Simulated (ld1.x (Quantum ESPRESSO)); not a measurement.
Building the PAW potential for hafnium (revPBE, scalar-relativistic).

hafnium (Hf), PAW, made with ld1.x (Quantum ESPRESSO) 7.5 (revPBE, scalar-relativistic). Core [Xe] 4f14, reference 5d2 6s2 6p0. Waves: 6s (bound): rcut 2.50, rcutus 3.30 bohr; 6s channel at 1.05 Ry: rcut 2.50, rcutus 3.30 bohr; 6p (bound, empty): rcut 2.70, rcutus 3.20 bohr; 6p channel at 3 Ry: rcut 2.70, rcutus 3.20 bohr; 5d (bound): rcut 2.85, rcutus 3.40 bohr; 5d channel at 0.25 Ry: rcut 2.85, rcutus 3.40 bohr; 5f channel at -0.1 Ry: rcut 2.70, rcutus 3.20 bohr. Local part: all-electron potential smoothed inside 3.05 bohr (lloc = -2). Core correction: Bessel-smoothed model core inside 2.40 bohr. Augmentation charge: PSQ, inside the norm-conserving radii.

**Question.** Estimate the cutoffs (Ry, on a coarse ladder) from which the occupation-weighted sum of valence levels, in a spherical-Bessel basis at the reference potential, stays within 10 and 1 mRy of its value at 400 Ry.

**Answer.** 8 Ry and 8 Ry.

**Question.** Does the potential have ghost states?

**Answer.** No extra level below or beside the all-electron valence levels (s, p, d, f tested).

**Question.** Is the overlap operator S = 1 + Σ q|β⟩⟨β| positive definite (Bessel basis up to 400 Ry)?

**Answer.** Yes: its lowest eigenvalue is 0.41 (d channel).

**Question.** Tests: 5d2 6s1 6p0; 5d2 6s0 6p0; 5d1 6s0 6p0; 5d2 6s1 6p1; 5d3 6s0 6p0; 5d2 6s1.5 6p0; 5d1 6s2 6p1. Which has the largest error in its energy relative to the reference configuration, and how large is it?

**Answer.** 5d1 6s0 6p0, with -343 meV (all-electron minus pseudo) on +43.61 eV.

Run time: the run behind this took 2.6 s (wall time) on one thread (processor not recorded).
